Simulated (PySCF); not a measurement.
Positional isomers: propene cyano+silyl. Isolated molecules, 0 K electronic values unless said otherwise. One relaxed conformer stands for each flexible species; it need not be the lowest. Strings in code marks are SMILES.

Level of theory: PySCF 2.14.0 with M06-2X/def2-TZVP // B3LYP-D3(BJ)/def2-TZVP. Delta-SCF ions had no search for a lower state. Excitations are Tamm–Dancoff values on a coarser integration grid. The basis has no diffuse functions, so Rydberg states are missing or too high.

```csv
species,S1 excitation (TDA) (eV),S1 oscillator strength,vertical ionisation energy (Delta-SCF) (eV),T1 excitation (TDA) (eV)
`C(#N)C(C[SiH3])=C`,…,0.052,9.94,3.99
`C=C([SiH3])CC#N`,6.70,…,…,4.69
`C/C(C#N)=C/[SiH3]`,6.18,0.000,…,3.97
`C/C([SiH3])=C\C#N`,6.22,0.002,10.18,3.95
`N#CC/C=C/[SiH3]`,6.79,…,10.41,4.68
`C(=C/[SiH3])/CC#N`,6.70,0.007,10.39,…
```

Q: Fill in the missing entries.

A: 
- `C(#N)C(C[SiH3])=C`, S1 excitation (TDA) (eV): 6.40
- `C=C([SiH3])CC#N`, S1 oscillator strength: 0.003
- `C=C([SiH3])CC#N`, vertical ionisation energy (Delta-SCF) (eV): 10.43
- `C/C(C#N)=C/[SiH3]`, vertical ionisation energy (Delta-SCF) (eV): 10.16
- `N#CC/C=C/[SiH3]`, S1 oscillator strength: 0.002
- `C(=C/[SiH3])/CC#N`, T1 excitation (TDA) (eV): 4.62
